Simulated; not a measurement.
Species: neutral flerovium. Configuration: [Rn] 5f14 6d10 7s2 7p2 (a chosen configuration; the ground configuration is not known). All-electron calculation, Dirac Kohn-Sham, PBEsol, spin-unpolarised, spherical densities, finite nucleus; open shells are shared between the two j in proportion to 2j + 1; Fermi nuclear charge, rms radius 6.1 fm (estimated from 0.836 A^(1/3) + 0.57 fm). Program: a radial shooting solver on a logarithmic mesh with Libxc functionals.

X-ray form factor f0, the Fourier transform of the density (f0(0) = 114):

sin(theta)/lambda (1/angstrom)  f0 (electrons)
0.05                                   112.366
0.1                                    108.339
0.15                                   103.215
0.2                                     97.744
0.25                                    92.334
0.3                                     87.203
0.4                                     78.068
0.5                                     70.369
0.6                                     63.837
0.8                                     53.428
1                                       45.696
1.25                                    38.690
1.5                                     33.535
2                                       25.765

Cost: the run behind this took 0.27 s of wall time on one thread (processor not recorded).
